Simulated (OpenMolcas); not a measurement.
# Pa4+: moving or changing the point charges

Pa4+ among 3 point charges of -1 e arranged as a planar triangle (D3h), 2.36 Å from the ion.

```
Program             : OpenMolcas 26.06
Method              : CASSCF
Basis               : ANO-RCC-VDZP [8s7p5d3f1g]
Scalar Hamiltonian  : DKH2, point nucleus
Active space        : 1 electron in 7 orbitals (5f)
State averaging     : 2S+1 = 2 odd, 7 roots
Spin-orbit coupling : state interaction with AMFI integrals over the reference wave functions
```

Runs around this geometry, states (labels of D3, the rotations of D3h). Energies in cm-1 above the lowest state or level, χT in cm3 K/mol.

| R (Å) | Ground state | First state of that spin | First gap with spin-orbit (degeneracies) | Width of lowest J | χT at 300 K |
| --- | --- | --- | --- | --- | --- |
| 2.36 | 2A2 | 2E 271.7 | 625.7 (2, 2) | 2511 | 0.645 |
| 2.51 | 2A2 | 2E 229.3 | 547.9 (2, 2) | 2131 | 0.663 |
| 2.73 | 2A2 | 2E 182.5 | 451.9 (2, 2) | 1692 | 0.688 |

Taking the width of the lowest J multiplet as R^-n, n = -ln(1692 / 2511) / ln(2.73 / 2.36) = 2.7 between the shortest and longest distance.

This is an electrostatic model: the charges have no orbitals. No measured value stands beside these numbers.

Run times: 3 timed runs behind this needed 3.8 to 6.1 s of wall time each, on one thread of Intel Xeon Platinum 8259CL (Skylake/Cascade Lake), where recorded. Launch command: `OMP_NUM_THREADS=1 MOLCAS_MEM=2252 MOLCAS_PROJECT=a pymolcas a.inp > a.log`. Some hosts were shared with other jobs.
